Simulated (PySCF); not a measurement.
O₃ (SMILES O=[O+][O-]), singlet, geometry from GFN2-xTB; HF/def2-SVP, IEF-PCM(water) in PySCF.

PySCF was given this input:
```python
from pyscf import gto, scf, solvent

mol = gto.M(
    atom='''
O    -0.06945708    1.07326302   -0.18881454
O     0.00362457   -0.00592030    0.40975419
O     0.06583251   -1.06734272   -0.22093965
''',
    basis='def2-svp',
    verbose=4,
)

mf = scf.RHF(mol)
mf = mf.PCM()
mf.with_solvent.method = 'IEF-PCM'
mf.with_solvent.eps = 78.3553
mf.kernel()
```

**Question.** What does PySCF print? Leave out banner, timings and long lists.

**Answer.** 
```
PySCF version 2.14.0

[INPUT] verbose = 4
[INPUT] num. atoms = 3
[INPUT] num. electrons = 24
[INPUT] charge = 0
[INPUT] spin (= nelec alpha-beta = 2S) = 0
[INPUT] symmetry False subgroup None
[INPUT] Mole.unit = angstrom
[INPUT] Symbol           X                Y                Z      unit          X                Y                Z       unit  Magmom
[INPUT]  1 O     -0.069457080000   1.073263020000  -0.188814540000 AA   -0.131254858612   2.028173167424  -0.356807768936 Bohr   0.0
[INPUT]  2 O      0.003624570000  -0.005920300000   0.409754190000 AA    0.006849444619  -0.011187745575   0.774323197493 Bohr   0.0
[INPUT]  3 O      0.065832510000  -1.067342720000  -0.220939650000 AA    0.124405413993  -2.016985421848  -0.417515428557 Bohr   0.0

nuclear repulsion = 70.5794798051943
number of shells = 18
number of NR pGTOs = 72
number of NR cGTOs = 42
basis = def2-svp
ecp = {}

******** <class 'pyscf.solvent._attach_solvent.PCMRHF'> ********
method = PCMRHF
initial guess = minao
damping factor = 0
level_shift factor = 0
DIIS = <class 'pyscf.scf.diis.CDIIS'>
diis_start_cycle = 1
diis_space = 8
diis_damp = 0
SCF conv_tol = 1e-09
SCF conv_tol_grad = None
SCF max_cycles = 50
direct_scf = True
direct_scf_tol = 1e-13
******** <class 'pyscf.solvent.pcm.PCM'> (In testing) ********

WARN: PCM is an experimental feature. It is still in testing.
Features and APIs may be changed in the future.

lebedev_order = 29 (302 grids per sphere)
eps = 78.3553
frozen = False
Set gradient conv threshold to 3.16228e-05
Initial guess from minao.
PCM E_diel = -0.000237651109700647
Solvent Energy = -0.000237651109700647
init E= -224.581264792397
  HOMO = -0.313787437124241  LUMO = -0.156776727943048  gap/eV = 4.27248
PCM E_diel = -0.0114792043889591
Solvent Energy = -0.0114792043889591
cycle= 1 E= -223.925977664945  delta_E= 0.655  |g|= 0.893  |ddm|= 2.29
  HOMO = -0.498499041854341  LUMO = -0.108144561929448  gap/eV = 10.62209
PCM E_diel = -0.000917185093790709
Solvent Energy = -0.000917185093790709
cycle= 2 E= -223.979100859368  delta_E= -0.0531  |g|= 0.747  |ddm|= 0.915
  HOMO = -0.504085882940581  LUMO = -0.042695989960893  gap/eV = 12.55506
PCM E_diel = -0.00319268252387482
Solvent Energy = -0.00319268252387482
cycle= 3 E= -224.070240260652  delta_E= -0.0911  |g|= 0.0627  |ddm|= 0.419
  HOMO = -0.48603987873343  LUMO = -0.0240255229014839  gap/eV = 12.57205
PCM E_diel = -0.00296612002469244
Solvent Energy = -0.00296612002469244
cycle= 4 E= -224.071603353091  delta_E= -0.00136  |g|= 0.022  |ddm|= 0.0873
  HOMO = -0.490591315065918  LUMO = -0.0261244035721404  gap/eV = 12.63879
PCM E_diel = -0.00294137195447134
Solvent Energy = -0.00294137195447134
cycle= 5 E= -224.071887795863  delta_E= -0.000284  |g|= 0.00761  |ddm|= 0.0469
  HOMO = -0.490015938689802  LUMO = -0.0247901702288296  gap/eV = 12.65944
PCM E_diel = -0.00293392485986628
Solvent Energy = -0.00293392485986628
cycle= 6 E= -224.071932580242  delta_E= -4.48e-05  |g|= 0.00307  |ddm|= 0.0185
  HOMO = -0.490691632901374  LUMO = -0.0247856376963727  gap/eV = 12.67795
PCM E_diel = -0.00293965197703289
Solvent Energy = -0.00293965197703289
cycle= 7 E= -224.071941627701  delta_E= -9.05e-06  |g|= 0.00106  |ddm|= 0.00803
  HOMO = -0.490888033367096  LUMO = -0.0246654621171629  gap/eV = 12.68656
PCM E_diel = -0.00294459202632119
Solvent Energy = -0.00294459202632119
cycle= 8 E= -224.071942572649  delta_E= -9.45e-07  |g|= 0.000183  |ddm|= 0.00282
  HOMO = -0.490917362147141  LUMO = -0.0246880367143287  gap/eV = 12.68675
PCM E_diel = -0.00294509524139759
Solvent Energy = -0.00294509524139759
cycle= 9 E= -224.071942585649  delta_E= -1.3e-08  |g|= 2.65e-05  |ddm|= 0.000269
  HOMO = -0.490918623758793  LUMO = -0.0246852785004252  gap/eV = 12.68686
PCM E_diel = -0.00294518510635696
Solvent Energy = -0.00294518510635696
cycle= 10 E= -224.071942585938  delta_E= -2.89e-10  |g|= 1.4e-05  |ddm|= 4.39e-05
  HOMO = -0.490918612542925  LUMO = -0.0246852486273257  gap/eV = 12.68686
PCM E_diel = -0.00294517621280096
Solvent Energy = -0.00294517621280096
Extra cycle  E= -224.071942585967  delta_E= -2.92e-11  |g|= 1.27e-05  |ddm|= 2e-05
converged SCF energy = -224.071942585967
```
